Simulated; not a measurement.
A single point on C2H3FSSi, SMILES `FC1[SiH2]C1=S`.

```yaml
crystal:
  periodic: [false, false, false]
  atoms:
    - {symbol: F, position_ang: [-0.515782, 1.627907, 1.220392]}
    - {symbol: C, position_ang: [-0.591369, 0.516498, 0.459086]}
    - {symbol: Si, position_ang: [0.567693, -0.967227, 0.063948]}
    - {symbol: C, position_ang: [-0.111739, 0.467512, -0.906559]}
    - {symbol: S, position_ang: [0.343741, 1.538534, -2.012567]}
    - {symbol: H, position_ang: [-1.548275, -0.004105, 0.597114]}
    - {symbol: H, position_ang: [2.033127, -0.957667, 0.245121]}
    - {symbol: H, position_ang: [-0.085195, -2.278553, 0.277565]}
basis:
  gaussian: {orbitals: def2-QZVPP}
correlation: {method: mp2}
```

```sh
$ dft run in.yaml --threads 2 --pin off --events-out ev --progress --plain --max-ram 4352MiB
```

Output, abridged:

```
Functional definition: HF
2413 factors; integrals over basis functions are off by at most 9.3e-4 eV
mean field evaluation 1: about -23491.2768 eV, gradient 2.8e1 eV
mean field evaluation 2: about -23491.4494 eV, gradient 2.8e1 eV
mean field evaluation 4: about -23494.0584 eV, gradient 4.4e0 eV
mean field evaluation 8: about -23494.1501 eV, gradient 5.8e-1 eV
mean field evaluation 16: about -23494.1543 eV, gradient 3.2e-6 eV
mean field -23494.15428455 eV, -863.3942450473 hartree, gradient 3.2e-6 eV, S^2 0.000000; 0 other end points of the search recorded, 0 dependent functions left out; unrestricted orbitals would lower it
13 core orbitals not correlated: weight in the atoms' cores, before any rotation towards them, 1.000 or more for the frozen orbitals, at most 0.000 for the correlated occupied ones
reference -23494.15428455 eV, -863.3942450473 hartree; 14, 14 occupied and 374, 374 virtual orbitals, 2413 factors
second order -25.09958681 eV of doubles, -0.00000000 eV of singles
Total energy: -23519.25387135 eV, -864.3166378494 hartree
```

Hardware: 2 threads of an AMD EPYC on a shared host. Wall time 90 s, peak host memory 2 GiB.
